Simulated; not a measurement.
Computed with an electronic-structure code on PBE0-D4/def2-TZVP structures; ΔE is electronic, products minus reactants. CBS: MP2 limit from def2 TZ/QZ plus the TZ coupled-cluster correction, frozen cores. This one scheme is used for every species. Functionals use def2-TZVPP. B3LYP here is the variant with VWN-RPA as its local correlation; programs differ in this. def2 core potentials past Kr. For Te outer-core shells are correlated without core-valence functions, which leaves a few kJ/mol of doubt a bond. Each species was taken in one conformer, which may not be the lowest.

`O=C=C[TeH]` + `C[SiH2]N` → `C[SiH](N)[TeH]` + `C=C=O`  (formal exchange of groups at a Te–C bond)

| level | ΔE (kcal/mol) |
| --- | --- |
| PBE-D4 | -22.2 |
| B3LYP-D4 | -21.8 |
| ωB97X-V | -21.8 |
| B2PLYP | -20.8 |
| B3LYP | -20.6 |
| SCS-MP2/def2-TZVPP | -20.1 |
| CCSD/def2-TZVPP | -21.2 |
| SCS-MP2/def2-QZVPP | -20.7 |

Problem. What does CCSD(T)/CBS give? (Estimate.)

Solution. The calculation gave: -22.1 kcal/mol. The listed levels differ from it by -0.1, 0.3, 0.3, 1.3, 1.5, 2.0, 0.9, 1.4 kcal/mol.

Largest T1 diagnostic among the species: 0.016.

From PBE to PBE0 (25 % exact exchange), in def2-TZVPP and without D4, ΔE moves by −1.0 kcal/mol. The D4 term adds −1.2 kcal/mol with B3LYP and −0.7 kcal/mol with PBE0; it sums over pairs of atoms, weighted by their polarisabilities, and B3LYP, whose exchange is more repulsive, gets the larger term.

CCSD(T)/CBS has its own doubt, a few kJ/mol and more with outer-core shells, so smaller differences from it don't rank the levels.

Wall-clock times of runs on species here (5 to 11 atoms): PBE-D4/def2-TZVPP single point (4 runs), 0.85 to 2.6 s each on 2 to 4 threads; wB97X-V/def2-TZVPP single point (4 runs), 2.4 to 8 s each on 2 to 4 threads; PBE0-D4/def2-TZVP relaxation (4 runs), 6 to 36 s each on 2 to 4 threads; PBE0-D4/def2-TZVP vibrational analysis (3 runs), 21 to 96 s each on 2 threads. The processor was Arm Neoverse V2 (where recorded). Some hosts were shared, so the times are rough. The program was a development build.
